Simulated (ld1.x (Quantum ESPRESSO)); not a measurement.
PW91 ultrasoft dataset for Cd (Z = 48), fully relativistic all-electron reference.

Cd (Z = 48), ultrasoft, made with ld1.x (Quantum ESPRESSO) 7.5 (PW91, fully relativistic). Core [Ar] 3d10 4s2, reference 4p6 4d10 5s1.75 5p0.25. Waves: 5s (bound): rcut 1.80, rcutus 2.15 bohr; 5s channel at 3.8 Ry: rcut 1.80, rcutus 2.15 bohr; 4p (bound): rcut 1.30, rcutus 1.50 bohr; 5p (bound): rcut 1.30, rcutus 1.50 bohr; 4d (bound): rcut 0.85, rcutus 1.15 bohr; 4d channel at 0.2 Ry: rcut 0.85, rcutus 1.15 bohr. Local part: all-electron potential smoothed inside 1.20 bohr (lloc = -1). Core correction: Bessel-smoothed model core, default radius (core density twice the valence density). Augmentation charge: PSQ, inside the norm-conserving radii.

Open shells are filled in proportion to 2j + 1 (rel_dist='average').

All-electron outer shells of the reference configuration (PW91, scalar-relativistic, ld1.x):

```csv
shell,level (eV),outermost node (bohr),outermost maximum (bohr)
3d,-394.36,–,0.27
4s,-106.52,0.43,0.79
4p,-67.57,0.43,0.84
4d,-12.32,0.42,0.98
5s,-6.09,1.06,2.32
5p,-1.50,1.20,3.25
```

What the tests gave:

| Property | Result |
| --- | --- |
| Ghost test | ghost state, extra bound levels that the all-electron valence spectrum of the same l lacks: s at -243.8 eV (p1/2, p3/2 not tested); a true bound ghost makes a file unfit for plane-wave use (spherical-Bessel basis up to 400 Ry, 20 bohr box) |
| Largest excitation error | -108 meV (all-electron minus pseudo) for 4p6 4d8 5s0 5p0, out of 7 test configurations |
| Lowest eigenvalue of the overlap operator | -0.08 (p1/2 channel); it is negative, so in a basis up to 400 Ry S is not positive definite and the file is unfit for use |
| Density cutoff estimated by the generator | 531 Ry |

Note: ghost state, extra bound levels that the all-electron valence spectrum of the same l lacks: s at -243.8 eV (p1/2, p3/2 not tested). A true bound ghost makes a file unfit for plane-wave use. Its overlap operator is not positive definite in a basis up to 400 Ry (lowest eigenvalue p1/2 -0.08, p3/2 -0.04), so the file is unfit for use: the generalised eigenproblem breaks down once the basis is large enough, and its test numbers describe a broken file.

Generation and tests took about 3 s on one core of a shared server CPU.
